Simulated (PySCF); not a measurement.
Cl$_{5}$Nb, charge -1, doublet, at a GFN2-xTB geometry (such geometries of metal compounds can be far from the true shape) (the multiplicity is a formal guess) (core potentials on Cl, Nb).

The PySCF input:
```python
from pyscf import gto, scf, dft

mol = gto.M(
    atom='''
Nb   -0.08605415    0.01826542    0.05623721
Cl    1.86039851   -0.39487872   -1.21578815
Cl    0.97858169   -1.02629909    2.00042968
Cl   -1.12922243    1.05827333   -1.90198452
Cl   -1.53365921   -1.72671987   -0.09399808
Cl    0.03144382    2.04557246    1.07571015
''',
    basis='lanl2dz',
    ecp={'Cl': 'lanl2dz', 'Nb': 'lanl2dz'},
    charge=-1,
    spin=1,
    verbose=3,
)

mf = dft.UKS(mol)
mf.xc = 'tpss'
mf = mf.density_fit(auxbasis='def2-universal-jkfit')
mf.kernel()
```

Question: What does this run give for the Mulliken (on the basis functions themselves) charges in atom order, HOMO energy, total energy?

Answer: 
```
Property                                                                                                                     Result
------------------------------------------------------------------  ---------------------------------------------------------------
Mulliken (on the basis functions themselves) charges in atom order  Nb1 0.33, Cl2 -0.26, Cl3 -0.30, Cl4 -0.30, Cl5 -0.24, Cl6 -0.24
HOMO energy                                                                                                                -0.79 eV
total energy                                                                                                           -131.3805 Eh
```

These values belong to the state on which the SCF converged, which isn't shown to be the lowest.
